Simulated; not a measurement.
Candidate structures and what became of them. Trigermane, drawn as [GeH3][GeH2][GeH3]. Multiplicity 1 throughout.

Start A:

```xyz
11

Ge     1.9088     0.7062    -0.0060
Ge     0.1640    -0.9114    -0.1182
Ge    -2.0393    -0.0468     0.1069
H      3.2956     0.1468    -0.1366
H      1.8040     1.7516    -1.0818
H      1.9217     1.4789     1.2832
H      0.4136    -1.9989     0.9019
H      0.2827    -1.6664    -1.4235
H     -2.4065     0.8759    -1.0166
H     -2.2358     0.7619     1.3591
H     -3.1088    -1.0978     0.1316
```
Charge 0, spin multiplicity 1.

Level of theory: PBE0/def2-TZVP, restricted.

```csv
,start,first stationary point,final structure,"point group; torsions Ge1-Ge2-Ge3-H9, H4-Ge1-Ge2-Ge3 (°)",ΔE (kcal/mol)
A,reference geometry (rough xTB geometry),minimum,same bonds,"C2v; 60, -180",0.0
B,"torsions set: Ge1-Ge2-Ge3-H9 = -60 deg, H4-Ge1-Ge2-Ge3 = 180 deg",minimum,same bonds,"C2v; -59, 180",0.0
C,"torsions set: Ge1-Ge2-Ge3-H9 = 60 deg, H4-Ge1-Ge2-Ge3 = 0 deg","first-order saddle (Cs; mode on H; against the end: another conformation, Ge–Ge–Ge–H torsions 1/59/60/119/121/180° against 59/60/61/179/180°)",same bonds,"C2v; 59, 60",0.0
D,"torsions set: Ge1-Ge2-Ge3-H9 = 90 deg, H4-Ge1-Ge2-Ge3 = 0 deg",minimum,same bonds,"C2v; 59, 60",0.0
E,"torsions set: Ge1-Ge2-Ge3-H9 = 90 deg, H4-Ge1-Ge2-Ge3 = 60 deg",minimum,same bonds,"C2v; 60, 60",0.0
F,"torsions set: Ge1-Ge2-Ge3-H9 = 60 deg, H4-Ge1-Ge2-Ge3 = 120 deg","first-order saddle (Cs; mode on H; against the end: another conformation, Ge–Ge–Ge–H torsions 0/59/60/120/180° against 60/180°)",same bonds,"C2v; 60, 60",0.0
G,flat 2D drawing taken as the geometry,minimum,same bonds,"C2v; 60, -60",0.0
```

A symmetric start tends to keep its symmetry and may stop on a saddle point; such points were followed down their imaginary modes. ΔE is the electronic energy of the final structure above the lowest one found. Bonds are judged by distance (1.2 times the sum of covalent radii, 1.32 for bridging hydrogen, 1.5 where pieces are held stiffly; atoms across a flat four-ring of two O, N, S or halogen bridges, and doubly bridged s-block atoms, are not joined). An optimiser finds the nearest stationary point, so a lower structure may exist.
G: The run left the plane of its flat start without a push: numerical noise or an electronic solution of lower symmetry broke it.
